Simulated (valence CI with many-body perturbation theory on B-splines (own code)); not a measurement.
**Level structure of No97+**

Level of theory: valence CI with perturbative core correlation (CI+MBPT): three valence electrons over a frozen Dirac-Fock core [He], a basis of 11 s, 11 p, 10 d, 8 f, 5 g, 2 h functions for each j, with the one-electron correlation potential Σ1, the two-electron term Σ2, the three-electron term Σ3, Breit, model QED; selected CI, second order for the rest, scaled by the run's own slope (own B-spline code, finite nucleus).

The last digits are not significant, and no measured levels were compared; by estimate large intervals hold to a few tenths of a per cent, small ones and those within an open d or f shell to about a per cent.

Levels 136 to 180 of 195, with energies above the lowest level, (2s^2 2p1/2) J=1/2. "Leading %" is the weight of the configuration and term that name the level; weights of strongly mixed levels are sums over their largest components and can fall short. In the jj column 3d3/2^4 stands for four electrons in 3d with j = 3/2. Lifetimes count E1, E2, E3, M1 and M2 decay at the calculated energies, and are blank where another channel may lead or the interval is too uncertain; long ones can be off by a factor of two.

| No. | Configuration | Term | J | E (Ry) | Leading % | Second component | Lifetime | g | Leading jj |
| --- | --- | --- | --- | --- | --- | --- | --- | --- | --- |
| 136 | 2p2.3d | 4D | 7/2 | 2506.5 | 48 | 37 % 2p2.3d 4F | 2.01 fs | 1.275 | 2p1/2 2p3/2 3d5/2 (100 %) |
| 137 | 2p2.3d | 2G | 9/2 | 2507.4 | 66 | 34 % 2p2.3d 4F | 2.39 fs | 1.134 | 2p1/2 2p3/2 3d5/2 (100 %) |
| 138 | 2p2.3d | 2P | 3/2 | 2508.2 | 46 | 23 % 2p2.3d 4P | 213 as | 1.300 | 2p1/2 2p3/2 3d5/2 (100 %) |
| 139 | 2p2.3d | 2F | 5/2 | 2508.3 | 43 | 20 % 2p2.3d 2D | 195 as | 1.074 | 2p1/2 2p3/2 3d5/2 (100 %) |
| 140 | 2p2.3d | 2D | 5/2 | 2509.8 | 44 | 39 % 2p2.3d 4P | 104 as | 1.267 | 2p1/2 2p3/2 3d5/2 (100 %) |
| 141 | 2p2.3d | 2F | 7/2 | 2510.2 | 72 | 15 % 2p2.3d 4F | 101 as | 1.103 | 2p1/2 2p3/2 3d5/2 (100 %) |
| 142 | 2p2.3d | 2D | 3/2 | 2511.7 | 59 | 26 % 2p2.3d 2P | 146 as | 0.928 | 2p1/2 2p3/2 3d5/2 (100 %) |
| 143 | 2p2.3d | 2P | 1/2 | 2512.1 | 55 | 39 % 2p2.3d 2S | 144 as | 1.273 | 2p1/2 2p3/2 3d5/2 (100 %) |
| 144 | 2s2.5s | 2S | 1/2 | 2593.3 | 99 |  | 1.62 fs | 1.987 | 2s^2 5s (99 %) |
| 145 | 2s2.5p | 2P° | 1/2 | 2595.3 | 99 |  | 2.33 fs | 0.650 | 2s^2 5p1/2 (99 %) |
| 146 | 2s.2p.5s | 4P° | 1/2 | 2615.9 | 74 | 26 % 2s.2p.5s 2P° | 1.71 fs | 2.126 | 2s 2p1/2 5s (100 %) |
| 147 | 2s.2p.5p | 4D | 1/2 | 2617.7 | 63 | 22 % 2s.2p.5p 2P | 1.43 fs | 0.472 | 2s 2p1/2 5p1/2 (100 %) |
| 148 | 2s.2p.5s | 4P° | 3/2 | 2618.8 | 56 | 43 % 2s.2p.5s 2P° | 1.67 fs | 1.482 | 2s 2p1/2 5s (100 %) |
| 149 | 2s.2p.5s | 2P° | 1/2 | 2619.3 | 84 | 16 % 2s.2p.5s 4P° | 1.76 fs | 0.839 | 2s 2p1/2 5s (100 %) |
| 150 | 2s.2p.5p | 4D | 3/2 | 2620.6 | 38 | 36 % 2s.2p.5p 2D | 1.11 fs | 1.037 | 2s 2p1/2 5p1/2 (100 %) |
| 151 | 2s.2p.5p | 4P | 1/2 | 2621.3 | 38 | 21 % 2s.2p.5p 2P | 1.73 fs | 1.603 | 2s 2p1/2 5p1/2 (100 %) |
| 152 | 2s2.5p | 2P° | 3/2 | 2626.5 | 98 |  | 5.75 fs | 1.323 | 2s^2 5p3/2 (98 %) |
| 153 | 2s2.5d | 2D | 3/2 | 2627.6 | 98 |  | 606 as | 0.788 | 2s^2 5d3/2 (98 %) |
| 154 | 2s2.5d | 2D | 5/2 | 2635.1 | 99 |  | 724 as | 1.190 | 2s^2 5d5/2 (99 %) |
| 155 | 2s2.5f | 2F° | 5/2 | 2635.7 | 99 |  | 1.32 fs | 0.846 | 2s^2 5f5/2 (99 %) |
| 156 | 2s2.5f | 2F° | 7/2 | 2639.1 | 99 |  | 1.42 fs | 1.133 | 2s^2 5f7/2 (99 %) |
| 157 | 2s2.5g | 2G | 7/2 | 2639.2 | 99 |  | 2.42 fs | 0.878 | 2s^2 5g7/2 (99 %) |
| 158 | 2s2.5g | 2G | 9/2 | 2641.2 | 99 |  | 2.49 fs | 1.101 | 2s^2 5g9/2 (99 %) |
| 159 | 2s.2p.5p | 4P | 3/2 | 2649.1 | 29 | 27 % 2s.2p.5p 4D | 2.97 fs | 1.343 | 2s 2p1/2 5p3/2 (100 %) |
| 160 | 2s.2p.5d | 4F° | 3/2 | 2650.0 | 53 | 16 % 2s.2p.5d 2D° | 1.00 fs | 0.726 | 2s 2p1/2 5d3/2 (100 %) |
| 161 | 2s.2p.5p | 2P | 1/2 | 2652.0 | 43 | 20 % 2s.2p.5p 2S | 1.52 fs | 1.410 | 2s 2p1/2 5p3/2 (95 %) |
| 162 | 2s.2p.5p | 2D | 5/2 | 2652.1 | 43 | 40 % 2s.2p.5p 4D | 6.00 fs | 1.286 | 2s 2p1/2 5p3/2 (100 %) |
| 163 | 2s.2p.5p | 2D | 3/2 | 2652.1 | 37 | 27 % 2s.2p.5p 2P | 2.09 fs | 1.277 | 2s 2p1/2 5p3/2 (100 %) |
| 164 | 2s.2p.5d | 2F° | 5/2 | 2652.9 | 39 | 36 % 2s.2p.5d 4F° | 1.78 fs | 0.968 | 2s 2p1/2 5d3/2 (100 %) |
| 165 | 2s.2p.5d | 2D° | 3/2 | 2653.1 | 28 | 22 % 2s.2p.5d 4F° | 610 as | 0.973 | 2s 2p1/2 5d3/2 (100 %) |
| 166 | 2s.2p.5d | 4D° | 1/2 | 2653.2 | 50 | 43 % 2s.2p.5d 2P° | 429 as | 0.496 | 2s 2p1/2 5d3/2 (98 %) |
| 167 | 2p2.5s | 4P | 1/2 | 2655.4 | 42 | 31 % 2p2.5s 2S | 1.81 fs | 1.960 | 2p1/2^2 5s (94 %) |
| 168 | 2p2.5p | 2P° | 1/2 | 2656.9 | 47 | 36 % 2p2.5p 4D° | 1.23 fs | 0.647 | 2p1/2^2 5p1/2 (97 %) |
| 169 | 2s.2p.5d | 4D° | 5/2 | 2657.6 | 27 | 24 % 2s.2p.5d 2F° | 722 as | 1.211 | 2s 2p1/2 5d5/2 (100 %) |
| 170 | 2s.2p.5f | 4G | 5/2 | 2658.0 | 43 | 19 % 2s.2p.5f 4F | 1.36 fs | 0.844 | 2s 2p1/2 5f5/2 (100 %) |
| 171 | 2s.2p.5d | 2F° | 7/2 | 2660.6 | 43 | 34 % 2s.2p.5d 4F° | 721 as | 1.201 | 2s 2p1/2 5d5/2 (100 %) |
| 172 | 2s.2p.5d | 2F° | 5/2 | 2660.7 | 33 | 30 % 2s.2p.5d 2D° | 722 as | 1.170 | 2s 2p1/2 5d5/2 (100 %) |
| 173 | 2s.2p.5d | 2P° | 3/2 | 2660.7 | 40 | 29 % 2s.2p.5d 2D° | 725 as | 1.169 | 2s 2p1/2 5d5/2 (100 %) |
| 174 | 2s.2p.5f | 2G | 7/2 | 2661.0 | 40 | 34 % 2s.2p.5f 4G | 1.38 fs | 0.957 | 2s 2p1/2 5f5/2 (100 %) |
| 175 | 2s.2p.5f | 4G | 5/2 | 2661.1 | 31 | 30 % 2s.2p.5f 2F | 1.35 fs | 0.892 | 2s 2p1/2 5f5/2 (100 %) |
| 176 | 2s.2p.5f | 4F | 3/2 | 2661.1 | 45 | 43 % 2s.2p.5f 2D | 1.33 fs | 0.692 | 2s 2p1/2 5f5/2 (100 %) |
| 177 | 2s.2p.5f | 2G | 7/2 | 2661.5 | 26 | 25 % 2s.2p.5f 4D | 1.43 fs | 1.137 | 2s 2p1/2 5f7/2 (100 %) |
| 178 | 2s.2p.5g | 4H° | 7/2 | 2661.5 | 41 | 20 % 2s.2p.5g 4G° | 2.42 fs | 0.878 | 2s 2p1/2 5g7/2 (100 %) |
| 179 | 2s.2p.5g | 4F° | 9/2 | 2663.5 | 26 | 24 % 2s.2p.5g 4G° | 2.49 fs | 1.101 | 2s 2p1/2 5g9/2 (100 %) |
| 180 | 2s.2p.5f | 2G | 9/2 | 2664.5 | 43 | 31 % 2s.2p.5f 4G | 1.43 fs | 1.154 | 2s 2p1/2 5f7/2 (100 %) |

The run behind this needed 98 s on one thread of Arm Neoverse V1. The host was shared with other jobs, which can slow a run.
